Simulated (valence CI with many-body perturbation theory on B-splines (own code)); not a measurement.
# Md LXXXIX: electric-dipole lines

Calculated by valence CI with perturbative core correlation (CI+MBPT): three valence electrons over a frozen Dirac-Fock core [Ne], radial functions for each j: 11 s, 11 p, 10 d, 8 f, 5 g, 2 h, with the one-electron correlation potential Σ1 (screened to all orders), the two-electron term Σ2, the three-electron term Σ3, Breit, model QED; selected single and double excitations, second order for the rest, scaled by the run's own slope (own B-spline code, finite nucleus).

No measured spectrum was set against this ion. As an estimate, large intervals hold to a few tenths of a per cent, small ones and those within an open d or f shell to about a per cent.

Lines 101 to 150 of 578 in falling wavelength, among levels below 7656.6 eV, chosen from the strongest by gf and those to the six lowest levels. Wavelengths and rates use the calculated energies. Electric multipoles are in the length gauge, E1 and E2 with the static RPA response of the core. Weak lines are less certain than strong ones. Lines between different terms over intervals too small for the method are left out, as are lines whose strength nearly cancels. The highest levels of a list are the least certain.

Levels are named by their leading jj configuration (3d3/2^4 stands for four electrons in 3d with j = 3/2), which in mixed levels can hold well under half, so a name can repeat and another be missing. Letters in brackets count levels of one name in rising energy.

| λ vac (nm) | Upper | Lower | A (s⁻¹) | log gf | Branch % |
| --- | --- | --- | --- | --- | --- |
| 1.858 | (3d3/2 3d5/2^2) J=7/2 [b] | (3p3/2 3d3/2 3d5/2) J=5/2 [c] | 3.97e+11 | -0.78 | 1.2 |
| 1.857 | (3p1/2 3d3/2 3d5/2) J=9/2 | (3p1/2 3p3/2 3d3/2) J=7/2 | 1.25e+12 | -0.19 | 88.4 |
| 1.857 | (3d3/2^2 3d5/2) J=7/2 | (3p3/2 3d3/2^2) J=5/2 | 1.13e+12 | -0.33 | 1.8 |
| 1.857 | (3d3/2^2 3d5/2) J=7/2 | (3p3/2 3d3/2^2) J=7/2 | 3.51e+11 | -0.84 | 0.6 |
| 1.857 | (3p1/2 3d5/2^2) J=9/2 | (3p1/2 3p3/2 3d5/2) J=7/2 [b] | 9.08e+11 | -0.33 | 36.1 |
| 1.854 | (3p3/2 3d5/2^2) J=9/2 | (3p3/2^2 3d5/2) J=9/2 | 1.55e+12 | -0.10 | 3.6 |
| 1.854 | (3p1/2 3d3/2 3d5/2) J=3/2 [a] | (3p1/2 3p3/2 3d3/2) J=1/2 [a] | 4.87e+11 | -1.00 | 22.0 |
| 1.853 | (3p3/2 3d5/2^2) J=9/2 | (3p3/2^2 3d5/2) J=7/2 | 9.42e+11 | -0.31 | 2.2 |
| 1.852 | (3s 3p3/2 3d5/2) J=5/2 [a] | (3s 3p3/2^2) J=5/2 | 1.13e+12 | -0.46 | 12.4 |
| 1.850 | (3p3/2 3d3/2 3d5/2) J=7/2 [c] | (3p3/2^2 3d3/2) J=5/2 | 2.19e+12 | -0.05 | 3.0 |
| 1.850 | (3d3/2^2 3d5/2) J=1/2 | (3p3/2 3d3/2^2) J=1/2 | 1.19e+12 | -0.91 | 1.8 |
| 1.850 | (3d3/2^2 3d5/2) J=5/2 [b] | (3p3/2 3d3/2^2) J=3/2 [b] | 1.43e+12 | -0.36 | 2.2 |
| 1.849 | (3p3/2^2 3d5/2) J=3/2 | (3p3/2^3) J=3/2 | 2.06e+12 | -0.37 | 2.4 |
| 1.848 | (3d3/2 3d5/2^2) J=5/2 [b] | (3p3/2 3d3/2 3d5/2) J=5/2 [c] | 5.34e+11 | -0.78 | 1.6 |
| 1.846 | (3s 3d3/2 3d5/2) J=7/2 [a] | (3s 3p3/2 3d3/2) J=5/2 [b] | 1.66e+12 | -0.17 | 3.8 |
| 1.846 | (3p3/2 3d3/2 3d5/2) J=5/2 [c] | (3p3/2^2 3d3/2) J=5/2 | 1.10e+12 | -0.47 | 1.5 |
| 1.845 | (3p3/2 3d5/2^2) J=5/2 [b] | (3p3/2^2 3d5/2) J=5/2 [a] | 1.46e+12 | -0.35 | 3.2 |
| 1.844 | (3d3/2 3d5/2^2) J=3/2 [b] | (3p3/2 3d3/2 3d5/2) J=1/2 [b] | 8.92e+11 | -0.74 | 2.6 |
| 1.844 | (3p3/2 3d5/2^2) J=3/2 [a] | (3p3/2^2 3d5/2) J=5/2 [a] | 1.50e+12 | -0.51 | 3.4 |
| 1.844 | (3d3/2 3d5/2^2) J=5/2 [b] | (3p3/2 3d3/2 3d5/2) J=7/2 [c] | 5.11e+11 | -0.81 | 1.5 |
| 1.843 | (3p3/2 3d5/2^2) J=1/2 | (3p3/2^2 3d5/2) J=1/2 | 2.84e+12 | -0.54 | 6.3 |
| 1.843 | (3s 3p1/2 3d5/2) J=5/2 [b] | (3s 3p1/2 3p3/2) J=3/2 [b] | 8.46e+11 | -0.59 | 58.7 |
| 1.843 | (3p3/2 3d3/2 3d5/2) J=1/2 [b] | (3p3/2^2 3d3/2) J=3/2 [b] | 1.70e+12 | -0.76 | 2.3 |
| 1.841 | (3d3/2^2 3d5/2) J=3/2 | (3p3/2 3d3/2^2) J=3/2 [a] | 8.22e+11 | -0.78 | 1.2 |
| 1.840 | (3p1/2 3p3/2 3d5/2) J=3/2 [b] | (3p1/2 3p3/2^2) J=1/2 | 7.94e+11 | -0.79 | 2.5 |
| 1.840 | (3s 3d3/2 3d5/2) J=3/2 [b] | (3s 3p3/2 3d3/2) J=3/2 [b] | 6.86e+11 | -0.86 | 1.0 |
| 1.840 | (3s 3d5/2^2) J=1/2 | (3s 3p3/2 3d5/2) J=3/2 [b] | 1.94e+12 | -0.70 | 42.0 |
| 1.840 | (3p3/2 3d5/2^2) J=3/2 [b] | (3p3/2^2 3d5/2) J=5/2 [b] | 1.27e+12 | -0.59 | 2.8 |
| 1.840 | (3p1/2 3d3/2 3d5/2) J=7/2 [a] | (3p1/2 3p3/2 3d3/2) J=5/2 [a] | 9.11e+11 | -0.43 | 56.3 |
| 1.840 | (3p1/2 3d3/2 3d5/2) J=3/2 [a] | (3p1/2 3p3/2 3d3/2) J=3/2 [a] | 8.40e+11 | -0.77 | 38.0 |
| 1.839 | (3p1/2 3d3/2 3d5/2) J=1/2 | (3p1/2 3p3/2 3d3/2) J=1/2 [a] | 1.26e+12 | -0.89 | 70.9 |
| 1.838 | (3s 3p3/2 3d5/2) J=5/2 [b] | (3s 3p3/2^2) J=3/2 | 2.47e+12 | -0.12 | 4.6 |
| 1.835 | (3s 3d3/2 3d5/2) J=5/2 [a] | (3s 3p3/2 3d3/2) J=3/2 [a] | 1.24e+12 | -0.43 | 3.1 |
| 1.834 | (3p3/2^2 3d5/2) J=5/2 [b] | (3p3/2^3) J=3/2 | 2.91e+12 | -0.05 | 3.4 |
| 1.834 | (3p3/2 3d3/2 3d5/2) J=9/2 [b] | (3p3/2^2 3d3/2) J=7/2 | 2.52e+12 | 0.10 | 3.5 |
| 1.834 | (3d3/2 3d5/2^2) J=3/2 [a] | (3p3/2 3d3/2 3d5/2) J=5/2 [b] | 6.00e+11 | -0.92 | 1.7 |
| 1.833 | (3p1/2 3p3/2 3d5/2) J=5/2 [a] | (3s 3p3/2 3d3/2) J=5/2 [a] | 7.45e+11 | -0.65 | 4.6 |
| 1.833 | (3p3/2 3d3/2 3d5/2) J=3/2 [b] | (3p3/2^2 3d3/2) J=1/2 | 1.41e+12 | -0.55 | 1.8 |
| 1.832 | (3d3/2 3d5/2^2) J=3/2 [a] | (3p3/2 3d3/2 3d5/2) J=3/2 [a] | 1.19e+12 | -0.62 | 3.4 |
| 1.832 | (3s 3p1/2 3d5/2) J=3/2 | (3s 3p1/2 3p3/2) J=3/2 [b] | 2.71e+11 | -1.26 | 9.1 |
| 1.831 | (3s 3d5/2^2) J=5/2 | (3s 3p3/2 3d5/2) J=3/2 [a] | 4.31e+11 | -0.89 | 11.6 |
| 1.829 | (3d3/2 3d5/2^2) J=7/2 [a] | (3p3/2 3d3/2 3d5/2) J=7/2 [a] | 8.47e+11 | -0.47 | 2.4 |
| 1.829 | (3s^2 3d5/2) J=5/2 | (3s^2 3p3/2) J=3/2 | 1.58e+12 | -0.32 | 100.0 |
| 1.827 | (3p1/2 3d3/2 3d5/2) J=5/2 [a] | (3p1/2 3p3/2 3d3/2) J=5/2 [a] | 5.28e+11 | -0.80 | 17.1 |
| 1.826 | (3d3/2 3d5/2^2) J=3/2 [b] | (3p3/2 3d3/2 3d5/2) J=5/2 [d] | 1.73e+12 | -0.46 | 5.1 |
| 1.826 | (3s 3p1/2 3d5/2) J=7/2 | (3s 3p1/2 3p3/2) J=5/2 | 1.28e+12 | -0.29 | 96.0 |
| 1.825 | (3p3/2 3d5/2^2) J=3/2 [b] | (3p3/2^2 3d5/2) J=3/2 | 2.81e+12 | -0.25 | 6.1 |
| 1.825 | (3d3/2 3d5/2^2) J=11/2 | (3p3/2 3d3/2 3d5/2) J=11/2 | 6.78e+11 | -0.39 | 2.2 |
| 1.823 | (3p1/2^2 3d5/2) J=5/2 | (3p1/2^2 3p3/2) J=3/2 | 8.70e+11 | -0.59 | 56.4 |
| 1.822 | (3s 3p3/2 3d5/2) J=7/2 [a] | (3s 3p3/2^2) J=5/2 | 1.78e+12 | -0.15 | 55.3 |

Time and hardware: a run of the calculation behind this took 65 s on one thread of Arm Neoverse V1. The host was shared with other jobs, which can slow a run.
